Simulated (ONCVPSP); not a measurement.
## PBE ONCV dataset for Pu (Z = 94), scalar-relativistic all-electron reference.

Input for ONCVPSP 4.0.1:

```
# ATOM AND REFERENCE CONFIGURATION
# atsym  z   nc   nv     iexc    psfile
  Pu 94.00   13    4        4      upf
#
#   n    l    f
    1    0    2.00
    2    0    2.00
    2    1    6.00
    3    0    2.00
    3    1    6.00
    3    2   10.00
    4    0    2.00
    4    1    6.00
    4    2   10.00
    4    3   14.00
    5    0    2.00
    5    1    6.00
    5    2   10.00
    5    3    6.00
    6    0    2.00
    6    1    6.00
    7    0    1.50
#
# PSEUDOPOTENTIAL AND OPTIMIZATION
# lmax
    3
#
#   l,   rc,      ep,       ncon, nbas, qcut
    0    2.00    0.00    3    7    4.80
    1    0.75    0.00    4    7    9.80
    2    2.05    0.13    5    8    4.00
    3    1.70    0.00    4    8   10.30
#
# LOCAL POTENTIAL
# lloc, lpopt,  rc(5),   dvloc0
    4    5    0.65    1.00
#
# VANDERBILT-KLEINMAN-BYLANDER PROJECTORs
# l, nproj, debl
    0    3    3.60
    1    2    2.40
    2    2    2.80
    3    2    0.90
#
# MODEL CORE CHARGE
# icmod, fcfact, rcfact
    3    4.50    1.35
#
# LOG DERIVATIVE ANALYSIS
# epsh1, epsh2, depsh
   -3.00    5.00    0.02
#
# OUTPUT GRID
# rlmax, drl
    6.00    0.01
#
# TEST CONFIGURATIONS
# ncnf
    4
# nvcnf
#   n    l    f
    4
    5    3    6.00
    6    0    2.00
    6    1    6.00
    7    0    2.00
#
    4
    5    3    6.00
    6    0    2.00
    6    1    6.00
    7    0    1.00
#
    4
    5    3    6.00
    6    0    2.00
    6    1    6.00
    7    0    0.00
#
    4
    5    3    6.00
    6    0    2.00
    6    1    5.00
    7    0    2.00
#
```

Command:

```bash
oncvpsp.x < Pu.dat > Pu.out
```

The program printed (shortened: citation, most of the input echo, consistency checks and plot data are left out):

```
[... start of the log left out ...]

    Fraction of norm inside rc  0.102961
    Optimizing pswf for qcut=  10.31 a_B^-1,  ecut=  53.17 Ha
    Residual kinetic energy error=  9.89D-07 Ha

    Energy error per electron        Cutoff
         Ha          eV             Ha
         0.01000     0.27211       31.52
         0.00100     0.02721       39.08
         0.00010     0.00272       44.96
         0.00001     0.00027       49.31

Construct Vanderbilt / Kleinmman-Bylander projectors

B matrix Hermiticity error, ll=   0
   1   2    1.7515E-04
   1   3    6.7398E-04
   2   3   -1.7350E-04

  Orthonormal projector coefficients  3.8155E+01  4.7910E+00  1.2110E+00

B matrix Hermiticity error, ll=   1
   1   2    2.8921E-04

  Orthonormal projector coefficients  2.4000E+02  3.4978E+01

B matrix Hermiticity error, ll=   2
   1   2    1.1056E-04

  Orthonormal projector coefficients  1.2616E+01  1.6476E+00

B matrix Hermiticity error, ll=   3
   1   2    1.4963E-04

  Orthonormal projector coefficients  2.0681E+01 -2.9442E+00
oncvpsp: lschvkbb ERROR   2   1 100
```

The run stopped because the bound-state solver with the separable projectors failed.

The run took about 2.4 s on one core of a shared server CPU.
